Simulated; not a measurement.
Charge is removed step by step from the 3d level of the vanadium ion V+, starting from [Ar] 3d4. Level of theory: scalar-relativistic Kohn-Sham, PBE, spin-unpolarised, spherical densities, finite nucleus; Fermi nuclear charge, rms radius 3.6002 fm (a radial shooting solver on a logarithmic mesh with Libxc functionals). At the starting occupation the eigenvalue is -8.988 eV. Estimate the energy to remove one whole electron from this level, the eigenvalue at the end, and how far E(n) bends from a straight line.

Answer. Delta-SCF 14.834 eV; final eigenvalue -21.317 eV; the deviation from the straight line is -1.544 eV at 0.5 electron removed, the largest on the grid computed. Slater's transition state (half an electron removed) gives 14.674 eV. Integrating minus the eigenvalue over the occupation (Janak's theorem) gives 14.833 eV. In this scalar-relativistic scheme the density is built from large components alone, so the theorem holds only approximately. The mean slope of the eigenvalue, de/dn, is 12.3 eV per electron. Ionisation energy of V+ in the NIST Atomic Spectra Database: 14.63 eV (measured).

Beside tabulated values, note that spin-unpolarised runs miss the spin-polarisation part of the exchange energy of open shells.

Cost: 11 timed runs behind this took 0.07 to 0.08 s of wall time each (median 0.07 s), on one thread (processor not recorded).
